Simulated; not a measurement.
Al2P2⁺. The state is a doublet with charge 1. Geometry relaxed at B3LYP-D4/def2-TZVP.

Cartesian coordinates in Å:
```
Al 1.064 -0.136 1.921
Al -1.064 0.136 -1.920
P 0.863 0.431 -0.447
P -0.862 -0.432 0.447
```

The relaxation made no stability test and no search for a lower SCF solution. The structure comes from a short search, and lower isomers may exist.

Q: Estimate the harmonic wavenumbers at UKS B3LYP-D4/def2-TZVP (unscaled). Is this a minimum?

A: 115, 197, 233, 309, 342, 540 cm⁻¹. Yes, no mode is imaginary beyond noise. Zero-point energy 10.4 kJ/mol. Run time 51 s (4 threads of Arm Neoverse V1 on a shared host).
